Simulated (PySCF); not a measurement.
H3Si2, charge +1, singlet, at a GFN2-xTB geometry (a state made from the parent by changing its charge), with bond 3-1 at 2.0 times its length; B3LYP/STO-3G run with PySCF.

The PySCF input:
```python
from pyscf import gto, scf, dft

mol = gto.M(
    atom='''
Si    1.089738   -0.570993    0.155439
Si   -0.960089    0.456843   -0.110172
H     2.888131    1.455523   -1.119232
H    -1.796569    1.600186   -0.547757
H    -2.007452   -0.444354    0.395925
''',
    basis='sto-3g',
    charge=1,
    spin=0,
    verbose=4,
)

mf = dft.RKS(mol)
mf.xc = 'b3lyp'
mf.diis_space = 2
mf.kernel()
mf.analyze()
```

It wrote (shortened):

```
PySCF version 2.14.0

[INPUT] verbose = 4
[INPUT] num. atoms = 5
[INPUT] num. electrons = 30
[INPUT] charge = 1
[INPUT] spin (= nelec alpha-beta = 2S) = 0
[INPUT] symmetry False subgroup None
[INPUT] Mole.unit = angstrom
[INPUT] Symbol           X                Y                Z      unit          X                Y                Z       unit  Magmom
[INPUT]  1 Si     1.089738000000  -0.570993000000   0.155439000000 AA    2.059306367531  -1.079020389044   0.293737139076 Bohr   0.0
[INPUT]  2 Si    -0.960089000000   0.456843000000  -0.110172000000 AA   -1.814305265208   0.863308151925  -0.208194906596 Bohr   0.0
[INPUT]  3 H      2.888131000000   1.455523000000  -1.119232000000 AA    5.457776601866   2.750539838005  -2.115041949849 Bohr   0.0
[INPUT]  4 H     -1.796569000000   1.600186000000  -0.547757000000 AA   -3.395023373884   3.023913288363  -1.035110712813 Bohr   0.0
[INPUT]  5 H     -2.007452000000  -0.444354000000   0.395925000000 AA   -3.793534488210  -0.839707362355   0.748189815868 Bohr   0.0

nuclear repulsion = 64.0814916096557
number of shells = 13
number of NR pGTOs = 63
number of NR cGTOs = 21
basis = sto-3g
ecp = {}

******** <class 'pyscf.dft.rks.RKS'> ********
method = RKS
initial guess = minao
damping factor = 0
level_shift factor = 0
DIIS = <class 'pyscf.scf.diis.CDIIS'>
diis_start_cycle = 1
diis_space = 2
diis_damp = 0
SCF conv_tol = 1e-09
SCF conv_tol_grad = None
SCF max_cycles = 50
direct_scf = True
direct_scf_tol = 1e-13
XC library pyscf.dft.libxc version 7.1.2
    S. Lehtola, C. Steigemann, M. J. T. Oliveira, and M. A. L. Marques,  SoftwareX 7, 1–5 (2018)
XC functionals = b3lyp
    P. J. Stephens, F. J. Devlin, C. F. Chabalowski, and M. J. Frisch,  J. Phys. Chem. 98, 11623 (1994)
radial grids:
    Treutler-Ahlrichs [JCP 102, 346 (1995); DOI:10.1063/1.469408] (M4) radial grids

becke partition: Becke, JCP 88, 2547 (1988); DOI:10.1063/1.454033
pruning grids: <function nwchem_prune>
grids dens level: 3
symmetrized grids: False
atomic radii adjust function: <function treutler_atomic_radii_adjust>
small_rho_cutoff = 0
Set gradient conv threshold to 3.16228e-05
Initial guess from minao.
tot grids = 67784
init E= -573.275673243325
  HOMO = -0.19173627987827  LUMO = -0.119063383527932  gap/eV = 1.97753
cycle= 1 E= -573.247336692121  delta_E= 0.0283  |g|= 0.417  |ddm|= 2.55
  HOMO = -0.450304893361896  LUMO = -0.393596852447618  gap/eV = 1.54310
cycle= 2 E= -573.193060577646  delta_E= 0.0543  |g|= 0.405  |ddm|= 3.08
  HOMO = -0.291172917692608  LUMO = -0.263320453871747  gap/eV = 0.75790
cycle= 3 E= -573.278433216354  delta_E= -0.0854  |g|= 0.152  |ddm|= 0.884
  HOMO = -0.272737396432044  LUMO = -0.173658220147924  gap/eV = 2.69608
cycle= 4 E= -573.144955813563  delta_E= 0.133  |g|= 0.337  |ddm|= 3.01
  HOMO = -0.350259949345976  LUMO = -0.247973925990078  gap/eV = 2.78334
cycle= 5 E= -573.216109993378  delta_E= -0.0712  |g|= 0.297  |ddm|= 0.447
  HOMO = -0.445939664527915  LUMO = -0.39379629210985  gap/eV = 1.41889
cycle= 6 E= -573.203978236224  delta_E= 0.0121  |g|= 0.347  |ddm|= 3.04
  HOMO = -0.30684943949667  LUMO = -0.252975586903144  gap/eV = 1.46598
cycle= 7 E= -573.271855291733  delta_E= -0.0679  |g|= 0.172  |ddm|= 0.798
  HOMO = -0.281767658241621  LUMO = -0.184190326747645  gap/eV = 2.65521
cycle= 8 E= -573.133831586081  delta_E= 0.138  |g|= 0.375  |ddm|= 3.03
  HOMO = -0.348114673567375  LUMO = -0.259391604232122  gap/eV = 2.41428
cycle= 9 E= -573.242249888538  delta_E= -0.108  |g|= 0.335  |ddm|= 0.617
  HOMO = -0.444575718983802  LUMO = -0.363762697909102  gap/eV = 2.19903
cycle= 10 E= -573.116079591152  delta_E= 0.126  |g|= 0.562  |ddm|= 3.07
  HOMO = -0.347555702074317  LUMO = -0.311787291211247  gap/eV = 0.97331
cycle= 11 E= -573.225068663367  delta_E= -0.109  |g|= 0.311  |ddm|= 1.52
  HOMO = -0.262425663450375  LUMO = -0.154932119823802  gap/eV = 2.92505
cycle= 12 E= -573.116344872121  delta_E= 0.109  |g|= 0.396  |ddm|=  3.1
  HOMO = -0.295790637368344  LUMO = -0.247472434230888  gap/eV = 1.31481
cycle= 13 E= -573.120754211771  delta_E= -0.00441  |g|= 0.556  |ddm|= 3.07
  HOMO = -0.390913670496525  LUMO = -0.358808446544426  gap/eV = 0.87363
cycle= 14 E= -573.027301980362  delta_E= 0.0935  |g|= 0.619  |ddm|= 2.39
  HOMO = -0.265984078320105  LUMO = -0.152581926391773  gap/eV = 3.08583
cycle= 15 E= -573.119292440231  delta_E= -0.092  |g|= 0.397  |ddm|= 3.24
  HOMO = -0.382095819661029  LUMO = -0.250308071687222  gap/eV = 3.58613
cycle= 16 E= -572.912663448131  delta_E= 0.207  |g|= 0.767  |ddm|= 3.25
  HOMO = -0.405435899736805  LUMO = -0.373192236942  gap/eV = 0.87739
cycle= 17 E= -573.037537537751  delta_E= -0.125  |g|= 0.602  |ddm|= 2.77
  HOMO = -0.256977849346959  LUMO = -0.138657113376346  gap/eV = 3.21967
cycle= 18 E= -573.100645822343  delta_E= -0.0631  |g|= 0.433  |ddm|= 3.28
  HOMO = -0.370915183913771  LUMO = -0.234242889475277  gap/eV = 3.71904
cycle= 19 E= -572.896968444317  delta_E= 0.204  |g|= 0.774  |ddm|= 3.27
  HOMO = -0.408399099631137  LUMO = -0.376811567850002  gap/eV = 0.85954
cycle= 20 E= -572.98711121696  delta_E= -0.0901  |g|= 0.666  |ddm|= 2.92
  HOMO = -0.256758617652326  LUMO = -0.137795804493712  gap/eV = 3.23714
cycle= 21 E= -573.099863207688  delta_E= -0.113  |g|= 0.437  |ddm|= 3.31
  HOMO = -0.385421212383625  LUMO = -0.243009184681984  gap/eV = 3.87523
cycle= 22 E= -572.868296865313  delta_E= 0.232  |g|= 0.796  |ddm|= 3.31
  HOMO = -0.407370691020024  LUMO = -0.376105452552503  gap/eV = 0.85077
cycle= 23 E= -572.99118675622  delta_E= -0.123  |g|= 0.662  |ddm|= 2.96
  HOMO = -0.255526661658941  LUMO = -0.136026049701108  gap/eV = 3.25178
cycle= 24 E= -573.097739293012  delta_E= -0.107  |g|= 0.441  |ddm|= 3.31
  HOMO = -0.383825754326493  LUMO = -0.241369656442724  gap/eV = 3.87643
cycle= 25 E= -572.868671316177  delta_E= 0.229  |g|= 0.796  |ddm|= 3.31
  HOMO = -0.40798922949462  LUMO = -0.376745462569508  gap/eV = 0.85019
cycle= 26 E= -572.983663959046  delta_E= -0.115  |g|= 0.671  |ddm|= 2.97
  HOMO = -0.255453356839624  LUMO = -0.135896866814449  gap/eV = 3.25330
cycle= 27 E= -573.097511151979  delta_E= -0.114  |g|= 0.442  |ddm|= 3.31
  HOMO = -0.38576594439179  LUMO = -0.242666454800833  gap/eV = 3.89394
cycle= 28 E= -572.865237611487  delta_E= 0.232  |g|= 0.798  |ddm|= 3.32
  HOMO = -0.407836289695365  LUMO = -0.376637821592359  gap/eV = 0.84895
cycle= 29 E= -572.98397451095  delta_E= -0.119  |g|= 0.671  |ddm|= 2.98
  HOMO = -0.255280803899549  LUMO = -0.135656970672097  gap/eV = 3.25513
cycle= 30 E= -573.097220110459  delta_E= -0.113  |g|= 0.442  |ddm|= 3.31
  HOMO = -0.385604318011304  LUMO = -0.242509282597586  gap/eV = 3.89381
cycle= 31 E= -572.865289951799  delta_E= 0.232  |g|= 0.798  |ddm|= 3.32
  HOMO = -0.407926658041294  LUMO = -0.376730579821324  gap/eV = 0.84889
cycle= 32 E= -572.982903611635  delta_E= -0.118  |g|= 0.672  |ddm|= 2.98
  HOMO = -0.255264048394868  LUMO = -0.13563122921245  gap/eV = 3.25537
cycle= 33 E= -573.097174942395  delta_E= -0.114  |g|= 0.442  |ddm|= 3.31
  HOMO = -0.385870397081593  LUMO = -0.242690676803028  gap/eV = 3.89612
cycle= 34 E= -572.864827854974  delta_E= 0.232  |g|= 0.799  |ddm|= 3.32
  HOMO = -0.407909046604009  LUMO = -0.376719319542354  gap/eV = 0.84872
cycle= 35 E= -572.98290115806  delta_E= -0.118  |g|= 0.672  |ddm|= 2.98
  HOMO = -0.255239052119601  LUMO = -0.135596614739479  gap/eV = 3.25564
cycle= 36 E= -573.097131965296  delta_E= -0.114  |g|= 0.443  |ddm|= 3.31
  HOMO = -0.385858418253238  LUMO = -0.24267685466213  gap/eV = 3.89617
cycle= 37 E= -572.864819705778  delta_E= 0.232  |g|= 0.799  |ddm|= 3.32
  HOMO = -0.407921434120023  LUMO = -0.376732249400384  gap/eV = 0.84870
cycle= 38 E= -572.982748150316  delta_E= -0.118  |g|= 0.672  |ddm|= 2.98
  HOMO = -0.255235625751758  LUMO = -0.135591543444214  gap/eV = 3.25568
cycle= 39 E= -573.097123665357  delta_E= -0.114  |g|= 0.443  |ddm|= 3.31
  HOMO = -0.385895681942173  LUMO = -0.242702189986389  gap/eV = 3.89649
cycle= 40 E= -572.864754317893  delta_E= 0.232  |g|= 0.799  |ddm|= 3.32
  HOMO = -0.407919492130951  LUMO = -0.376731227226963  gap/eV = 0.84868
cycle= 41 E= -572.982741104175  delta_E= -0.118  |g|= 0.672  |ddm|= 2.98
  HOMO = -0.255231926474228  LUMO = -0.135586412977988  gap/eV = 3.25572
cycle= 42 E= -573.097117194315  delta_E= -0.114  |g|= 0.443  |ddm|= 3.31
  HOMO = -0.385895583584327  LUMO = -0.242701345693942  gap/eV = 3.89651
cycle= 43 E= -572.864750442136  delta_E= 0.232  |g|= 0.799  |ddm|= 3.32
  HOMO = -0.40792118089837  LUMO = -0.376733031148245  gap/eV = 0.84867
cycle= 44 E= -572.982718995363  delta_E= -0.118  |g|= 0.672  |ddm|= 2.98
  HOMO = -0.255231278620588  LUMO = -0.135585470013622  gap/eV = 3.25573
cycle= 45 E= -573.097115730869  delta_E= -0.114  |g|= 0.443  |ddm|= 3.31
  HOMO = -0.385900882934009  LUMO = -0.242704920012584  gap/eV = 3.89656
cycle= 46 E= -572.864740983877  delta_E= 0.232  |g|= 0.799  |ddm|= 3.32
  HOMO = -0.407920979112179  LUMO = -0.376732965100462  gap/eV = 0.84867
cycle= 47 E= -572.982717026521  delta_E= -0.118  |g|= 0.672  |ddm|= 2.98
  HOMO = -0.255230723786017  LUMO = -0.135584698772291  gap/eV = 3.25573
cycle= 48 E= -573.097114745839  delta_E= -0.114  |g|= 0.443  |ddm|= 3.31
  HOMO = -0.385901099592815  LUMO = -0.242704956228982  gap/eV = 3.89657
cycle= 49 E= -572.864740023158  delta_E= 0.232  |g|= 0.799  |ddm|= 3.32
  HOMO = -0.407921211090905  LUMO = -0.376733219339325  gap/eV = 0.84867
cycle= 50 E= -572.982713791735  delta_E= -0.118  |g|= 0.672  |ddm|= 2.98
SCF not converged.
SCF energy = -572.982713791735
**** SCF Summaries ****
Total Energy =                        -572.982713791734568
Nuclear Repulsion Energy =              64.081491609655714
One-electron Energy =                 -924.723945060094707
Two-electron Energy =                  287.659739658704439
Two-electron Coulomb Energy =          330.408093644420433
DFT Exchange-Correlation Energy =      -42.748353985715980
HOMO-LUMO gap [eV] =                     0.848668482740809
**** MO energy ****
MO #1   energy= -65.927132418615   occ= 2
MO #2   energy= -65.5824691189919  occ= 2
MO #3   energy= -5.61525278028532  occ= 2
MO #4   energy= -5.31709902567443  occ= 2
MO #5   energy= -3.91604425314653  occ= 2
MO #6   energy= -3.91578298316001  occ= 2
MO #7   energy= -3.90936417578708  occ= 2
MO #8   energy= -3.61868969178917  occ= 2
MO #9   energy= -3.6173051606704   occ= 2
MO #10  energy= -3.6146709140009   occ= 2
MO #11  energy= -0.81954227835043  occ= 2
MO #12  energy= -0.659102021079035 occ= 2
MO #13  energy= -0.507004087178905 occ= 2
MO #14  energy= -0.487124005822703 occ= 2
MO #15  energy= -0.407921211090905 occ= 2
MO #16  energy= -0.376733219339325 occ= 0
MO #17  energy= -0.218672999334037 occ= 0
MO #18  energy= -0.166653936428916 occ= 0
MO #19  energy= -0.0487926202478396 occ= 0
MO #20  energy= 0.110611942632704  occ= 0
MO #21  energy= 0.20903230823068   occ= 0
 ** Mulliken pop on meta-lowdin orthogonal AOs  **
 ** Mulliken pop  **
pop of  0 Si 1s           2.00000
pop of  0 Si 2s           1.99986
pop of  0 Si 3s           1.92210
pop of  0 Si 2px          1.99883
pop of  0 Si 2py          1.99925
pop of  0 Si 2pz          1.99969
pop of  0 Si 3px          0.79448
pop of  0 Si 3py          0.75855
pop of  0 Si 3pz          1.53208
pop of  1 Si 1s           2.00000
pop of  1 Si 2s           1.99952
pop of  1 Si 3s           1.30638
pop of  1 Si 2px          1.99767
pop of  1 Si 2py          1.99798
pop of  1 Si 2pz          1.99860
pop of  1 Si 3px          0.75732
pop of  1 Si 3py          0.76923
pop of  1 Si 3pz          0.32147
pop of  2 H 1s            0.00233
pop of  3 H 1s            0.87819
pop of  4 H 1s            0.96651
 ** Mulliken atomic charges  **
charge of    0Si =     -1.00483
charge of    1Si =      0.85186
charge of    2H =      0.99767
charge of    3H =      0.12181
charge of    4H =      0.03349

WARN: System has nonzero charge 1; the dipole moment is origin-dependent.
Location of origin: [0. 0. 0.]

Dipole moment(X, Y, Z, Debye):  2.84371, 13.64386, -7.33505
```

The run did not converge; its last values are not results.
